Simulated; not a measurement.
All-electron atom: As3+ in [Ne] 3s2 3p5.5 3d10 4s2 4f0.5 (fractional occupations, a model configuration).

Method: scalar-relativistic Kohn-Sham, LDA (Slater exchange, Perdew-Wang correlation), spin-unpolarised, spherical densities, finite nucleus; Fermi nuclear charge, rms radius 4.0968 fm; computed with a radial shooting solver on a logarithmic mesh with Libxc functionals.

Energy parts (eV):
part                       energy
total                  -61299.296
kinetic                 62459.979
electron-nucleus      -146543.603
Hartree                 24935.005
exchange-correlation    -2150.677

Orbitals (lengths in bohr, moments of r in powers of bohr; r(max) is where P^2 peaks):
orbital  occ.  eigenvalue (eV)   <1/r>      <r>   r(max)     <r^2>
1s          2        -11747.88   33.42  0.04556  0.02978  0.002793
2s          2        -1531.096   7.358   0.2030   0.1703   0.04862
2p          6        -1350.064   7.219   0.1773   0.1363   0.03850
3s          2        -234.4296   2.394   0.5966   0.5212    0.4100
3p        5.5        -178.2129   2.247   0.6132   0.5195    0.4414
3d         10         -85.1424   1.947   0.6576   0.4715    0.5395
4s          2         -49.3845  0.7896    1.682    1.491     3.198
4p          0         -37.1143  0.6835    1.921    1.681     4.196
4f        0.5         -10.9714  0.2605    4.417    3.923     21.99
5s          0         -19.3764  0.3540    3.747    3.565     15.69

The highest occupied level is 4f at -10.971 eV. The configuration is held as typed, so some empty levels lie below it. Summed over all electrons, <r^2> = 26.37 bohr^2, which gives a Langevin (diamagnetic) susceptibility term of -20.9 x 10^-6 cm^3/mol.

The run behind this needed 0.09 s on one thread (processor not recorded).
